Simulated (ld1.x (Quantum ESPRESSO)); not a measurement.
Fr: RRKJ pseudisation with PBE, fully relativistic reference atom.

- Element: francium
- Generator: ld1.x (Quantum ESPRESSO) 7.5
- Type: norm-conserving RRKJ (Kleinman–Bylander form)
- Functional: PBE
- Relativity: fully relativistic
- Frozen core: [Xe] 4f14 5d10 6s2
- Valence charge: 7
- Reference configuration: 6p6 7s1 7p0
- Partial waves: 7s (bound): rc 3.15 bohr; 6p (bound): rc 3.40 bohr; 6d channel at -0.05 Ry: rc 3.25 bohr
- Local potential: all-electron potential smoothed inside 2.35 bohr (lloc = -1)
- Core correction: Bessel-smoothed model core inside 3.30 bohr

Open shells are filled in proportion to 2j + 1 (rel_dist='average').

(1) Does the generator finish with these settings?

Answers

(1) No. ld1.x (Quantum ESPRESSO) 7.5 stopped with "compute_chi: n is too large": the Bessel-function wave could not be built (negative determinant in compute_phi), and the routine for χ then failed on it.

Time and hardware: the run behind this lasted 0.23 s of wall time on one thread (processor not recorded).
